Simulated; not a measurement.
Cost and result up the ladder for Si3C6F6, a cluster (15 atoms). Charge 0, multiplicity 1. Geometry: r2SCAN-D4/def2-SVP.

```csv
atom,x (Å),y (Å),z (Å)
F1,-2.763,2.612,-0.544
Si2,-2.397,1.176,0.066
F3,-3.728,0.572,0.724
C4,-1.037,1.278,1.267
C5,0.065,1.074,1.777
Si6,1.743,0.407,1.983
F7,2.842,1.571,2.051
F8,1.876,-0.469,3.318
C9,1.925,-0.608,0.487
C10,1.635,-1.139,-0.586
Si11,0.655,-1.583,-2.050
F12,1.369,-1.122,-3.407
F13,0.404,-3.163,-2.142
C14,-0.889,-0.670,-1.754
C15,-1.701,0.064,-1.191
```

The program on 4 threads of Arm Neoverse V1 on a shared host. Times are rough, and most runs start from the orbitals of an earlier one. PBE0-D4/def2-TZVP serves as the yardstick here, not as an exact answer. Differences are given only for rows in sets of like size (and for xTB, whose basis is part of the method), since another set adds its own error. Binding counts from free atoms at the same level (F doublet, Si triplet, C triplet; other spins of the atoms weren't run), without zero-point energy or a counterpoise term.

B3LYP takes the VWN-RPA correlation. Correlated methods freeze 27 core orbitals. The rows differ in basis, and correlated rows in double-zeta sets carry the largest basis error.

Run but left out: HF/def2-TZVP (restricted singlet, unstable in another Hartree–Fock run and untested here).

Correlated methods converge slowly with the basis, most of all in double-zeta sets.

```csv
level,functions,wall time,binding energy per atom (eV),difference from PBE0-D4/def2-TZVP (eV),remarks
PBE-D4/def2-SVP,222,4.2 s,5.66,–,–
PBE0-D4/def2-SVP,222,6.5 s,5.45,–,–
MP2/def2-SVP,222,11 s,5.39,–,restricted SCF unstable
PBE-D4/def2-TZVP (with forces),483,14 s,5.68,0.19,–
r2SCAN-D4/def2-TZVP (with forces),483,24 s,5.52,0.04,–
B3LYP-D4/def2-TZVP,483,28 s,5.44,-0.04,–
PBE0-D4/def2-TZVP,483,29 s,5.49,0.00,–
```
